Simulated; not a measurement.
`OC[SiH2][SiH3]` + `[F][In]([F])[SeH]` → `OC[SiH2][SeH]` + `[F][In]([F])[SiH3]`  (redistribution)

Computed with an electronic-structure code on PBE0-D4/def2-TZVP structures; ΔE is electronic, products minus reactants. CCSD(T)/CBS is the MP2 limit (def2-TZVPP, def2-QZVPP) plus CCSD(T) − MP2 in def2-TZVPP, frozen cores. DFT in def2-TZVPP. def2 core potentials past Kr. For In, Se outer-core shells are correlated without core-valence functions, which leaves a few kJ/mol of doubt a bond. Scalar relativity is left out up to krypton. One conformer a species, not always the lowest.

```json
{"level": "PBE0-D4", "ΔE (kJ/mol)": "-7.7", "difference from CCSD(T)/CBS": "2.6"}
{"level": "PBE", "ΔE (kJ/mol)": "-6.0", "difference from CCSD(T)/CBS": "4.3"}
{"level": "r2SCAN", "ΔE (kJ/mol)": "-7.4", "difference from CCSD(T)/CBS": "2.9"}
{"level": "PBE0", "ΔE (kJ/mol)": "-7.6", "difference from CCSD(T)/CBS": "2.7"}
{"level": "MP2/def2-TZVPP", "ΔE (kJ/mol)": "-14.1", "difference from CCSD(T)/CBS": "-3.8"}
{"level": "SCS-MP2/def2-TZVPP", "ΔE (kJ/mol)": "-12.4", "difference from CCSD(T)/CBS": "-2.1"}
{"level": "CCSD/def2-TZVPP", "ΔE (kJ/mol)": "-9.1", "difference from CCSD(T)/CBS": "1.2"}
{"level": "CCSD(T)/def2-TZVPP", "ΔE (kJ/mol)": "-7.4", "difference from CCSD(T)/CBS": "2.9"}
{"level": "SCS-MP2/def2-QZVPP", "ΔE (kJ/mol)": "-13.7", "difference from CCSD(T)/CBS": "-3.4"}
{"level": "MP2/CBS(def2)", "ΔE (kJ/mol)": "-17.0", "difference from CCSD(T)/CBS": "-6.7"}
{"level": "CCSD(T)/CBS", "ΔE (kJ/mol)": "-10.3", "difference from CCSD(T)/CBS": "0"}
```

Largest T1 diagnostic among the species: 0.016.

CCSD(T)/CBS has its own doubt, a few kJ/mol and more with outer-core shells, so smaller differences from it don't rank the levels.

Wall times of runs on species here (5 to 12 atoms): PBE0-D4/def2-TZVPP single point (4 runs), 2.8 to 3.1 s each on 2 to 4 threads; MP2/def2-QZVPP single point (2 runs), 22 s each on 4 threads; PBE0-D4/def2-TZVP relaxation (4 runs), 24 to 41 s each on 2 to 4 threads; PBE0-D4/def2-TZVP vibrational analysis (3 runs), 89 s to 4.2 min each on 2 to 4 threads. They ran on AMD EPYC 7R13 or Arm Neoverse V1 (where recorded). Some hosts were shared, so the times are rough. The program was a development build.
